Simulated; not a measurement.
Species: Es LXXV. Configuration: [Ar] 3d7. Method: scalar-relativistic Kohn-Sham, LB94 model potential, spin-polarised, spherical densities, finite nucleus; open shells are filled with parallel spins first (spin-orbit coupling, left out, can overturn this in heavy ions); Fermi nuclear charge, rms radius 5.85 fm (estimated from 0.836 A^(1/3) + 0.57 fm); computed with a radial shooting solver on a logarithmic mesh with Libxc functionals. Some entries of the table are withheld. Estimate them.

orbital  occ.  eigenvalue (Ry)  <r^2> (bohr^2)  r(max) (bohr)
1s down     1        -10664.03       0.0002106       0.007056
1s up       1        -10663.99       0.0002106       0.007056
2s up       1        -2382.527        0.003092        0.04285
2s down     1        -2382.448        0.003090        0.04285
2p up       3        -2003.568        0.002875        0.03743
2p down     3        -2003.494        0.002872        0.03743
3s up       1        -888.6326         0.01889         0.1202
3s down     1        -886.9857         0.01891         0.1202
3p up       3        -782.8923             (1)         0.1240
3p down     3        -781.3157             (2)         0.1240
3d up       5        -708.3003         0.01668         0.1006
3d down     2        -706.7062         0.01669         0.1006
4s up       0              (3)         0.06936         0.2481
4s down     0              (4)         0.06949         0.2483
4p up       0        -414.7367         0.07647         0.2612
4p down     0        -414.1319         0.07663         0.2614

Answer. 
(1) 3p up <r^2> (bohr^2): 0.02044
(2) 3p down <r^2> (bohr^2): 0.02047
(3) 4s up eigenvalue (Ry): -455.7794
(4) 4s down eigenvalue (Ry): -455.1269

Run time: the calculation behind this needed 0.19 s (wall time) on one thread (processor not recorded).
